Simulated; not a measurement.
Reactions of BFH₄OSi, SMILES `BO[SiH2]F`.

Program: an electronic-structure code. Geometries: PBE0-D4/def2-TZVP. ΔE: electronic, gas phase. CCSD(T)/CBS is the MP2 limit (def2-TZVPP, def2-QZVPP) plus CCSD(T) − MP2 in def2-TZVPP, frozen cores. This one scheme is used for every species. DFT in def2-TZVPP. Each species was taken in one conformer, which may not be the lowest.

| reaction | PBE0-D4 (kcal/mol) | HF/CBS(def2) (kcal/mol) | MP2/CBS(def2) (kcal/mol) | PBE-D4 (kcal/mol) |
| --- | --- | --- | --- | --- |
| `BO[SiH2]F` → `B[SiH](O)F` | 37.8 | 43.0 | 41.0 | 36.9 |
| `BO[SiH2]F` + `B[SiH2]N` → `B[SiH2]N[SiH2]F` + `BO` | 4.2 | 14.8 | 5.9 | 3.0 |
| `BO[SiH2]F` + `[SiH3][SiH2]N[SiH2]Cl` → `BN([SiH2][SiH3])[SiH2]Cl` + `O[SiH2]F` | 1.9 | 6.9 | 1.6 | 1.4 |
| `BO[SiH2]F` + `[AlH2][SH]` → `F[SiH2][S][AlH2]` + `BO` | 4.5 | 13.4 | 6.5 | 3.4 |
| `BO[SiH2]F` + `CO[SiH2]N` → `BN[SiH2]OC` + `O[SiH2]F` | -0.9 | 2.6 | -0.3 | -1.3 |
| `BO[SiH2]F` + `BNC` → `BN(C)[SiH2]F` + `BO` | 10.8 | 16.0 | 11.1 | 10.1 |
| `BO[SiH2]F` + `O[SiH2]O` → `O[SiH2]O[SiH2]F` + `BO` | -6.4 | -6.4 | -6.0 | -6.3 |
| `BO[SiH2]F` + `O[SiH](O)O` → `O[SiH](O)O[SiH2]F` + `BO` | -6.6 | -6.4 | -6.1 | -6.5 |
| `BO[SiH2]F` + `CN[SiH2]Cl` → `BN(C)[SiH2]Cl` + `O[SiH2]F` | -1.9 | 4.1 | -2.3 | -2.5 |
| `BO[SiH2]F` + `[SiH3]S` → `BO[SiH2]S[SiH3]` + H–F | 15.3 | 27.1 | 16.3 | 14.8 |

**Question.** Give the CCSD(T)/CBS values in the same order. (Estimate.)

**Answer.** The program gave: 39.6, 6.2, 2.2, 7.4, -0.2, 11.4, -6.2, -6.3, -1.7, 17.7 kcal/mol.

Largest T1 diagnostic: 0.014, for `BO`.

Wall times of runs on species here (2 to 15 atoms): PBE-D4/def2-TZVPP single point (23 runs), 0.2 to 5.5 s each on 2 to 4 threads, plus one NVIDIA H100 GPU for one of the runs; PBE0-D4/def2-TZVP vibrational analysis (18 runs), 1.2 s to 6.3 min each on 2 to 4 threads. They ran on various AMD EPYC, Arm Neoverse and Intel Xeon processors (where recorded). Some hosts and some GPUs were shared with other jobs. The program was a development build.
